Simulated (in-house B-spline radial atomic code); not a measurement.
# Binding energies in the radon ion Rn⁴⁺

NIST's tabulated ground configuration is [Xe] 4f14 5d10 6s2 6p2; each binding energy is the energy of the ion with one electron taken from that subshell, relaxed, less that of the parent. Level of theory: Dirac-Hartree-Fock, average of configuration, Fermi nucleus of rms radius 5.6915 fm; calculated with a B-spline radial code for spherical atoms. Energies include first-order Breit, QED and recoil terms.

```
subshell  X-ray name  binding energy (eV)  -ε (eV)  relaxation (eV)
      1s           K              98445.2  99124.1             97.1
      2s          L1              18108.2  18243.2             57.6
      3s          M1               4536.1   4583.8             31.6
   3d3/2          M4               3067.6   3107.3             33.8
   3d5/2          M5               2939.6   2976.4             32.8
      4s          N1               1151.3   1168.2             13.1
   4d3/2          N4                617.8    630.4             11.8
   4d5/2          N5                588.5    600.2             11.4
   4f5/2          N6                282.7    294.2             11.7
   4f7/2          N7                275.9    287.0             11.5
      5s          O1                  268    272.4              3.7
   5d3/2          O4                100.5    102.8              2.2
   5d5/2          O5                96.08    98.11             2.09
      6s          P1                66.24    66.82             0.44
      6p           -                49.49    49.80             0.26
```

Relaxation = -ε minus the binding energy without Breit, QED and recoil terms.

Emission lines follow as differences of binding energies, with λ = 12398.42 eV·Å / E:

| line | holes | energy (eV) | wavelength (Å) |
| --- | --- | --- | --- |
| M5-N7 | 3d5/2 → 4f7/2 | 2663.7 | 4.6546 |
| M4-N6 | 3d3/2 → 4f5/2 | 2784.9 | 4.452 |

Question: What does it cost to remove two 4s electrons?

Answer: 2345.6 eV, which is 42.96 eV more than the two single binding energies together.

Question: What does it cost to remove both a 3s and a 4d3/2 electron?

Answer: 5198.9 eV, which is 45.05 eV more than the two single binding energies together.

Question: What does it cost to remove both a 5s and a 5d5/2 electron?

Answer: 383.99 eV, which is 19.87 eV more than the two single binding energies together.

Timing: 37 timed runs behind this took 1.4 to 1.9 s of wall time each (median 1.5 s), on one thread (processor not recorded).
